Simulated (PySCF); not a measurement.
C$_{3}$H$_{8}$BN (SMILES BC.CC#N), singlet, geometry from GFN2-xTB. Base run: PBE/6-31G (PySCF).

The PySCF input:
```python
from pyscf import gto, scf, dft, solvent

mol = gto.M(
    atom='''
B     0.88257673   -1.16393495   -0.64767603
H     1.40654824   -1.85602670    0.17181090
H     1.64607713   -0.76040016   -1.47186437
C    -0.46459826   -1.83603183   -1.29181892
H    -0.97082065   -1.16209271   -1.98100142
H    -1.18328430   -2.12886637   -0.52814705
H    -0.19652675   -2.73038923   -1.84769267
C    -0.53902934    2.08281248    1.31057453
C    -0.00913608    0.94154390    0.62615603
N     0.42726024    0.02820069    0.08065843
H    -1.59323592    1.91946692    1.53574656
H    -0.44072800    2.96920721    0.68337416
H     0.00484696    2.24142373    2.24207511
''',
    basis='6-31g',
    verbose=4,
)

mf = dft.RKS(mol)
mf.xc = 'pbe'
mf.kernel()
```

Base: dipole (D) 6.41; HOMO-LUMO gap (eV) 4.87.

A changed run: ΔE vs base (kJ/mol) -44.3; dipole (D) 8.67; HOMO-LUMO gap (eV) 5.61.

**Question.** What was changed between the two runs?
A. model = IEF-PCM; solvent = dimethylsulfoxide; vdw_scale = 1.1
B. model = IEF-PCM; solvent = n-hexane
C. model = IEF-PCM; solvent = dimethylsulfoxide; r_probe = 0.5
D. model = IEF-PCM; solvent = dimethylsulfoxide; vdw_scale = 1.0
E. model = ddCOSMO; solvent = dimethylsulfoxide

**Answer.** A, model = IEF-PCM; solvent = dimethylsulfoxide; vdw_scale = 1.1

The base is the gas phase, so ΔE is the electrostatic part of solvation at a fixed geometry, without cavity and dispersion terms.
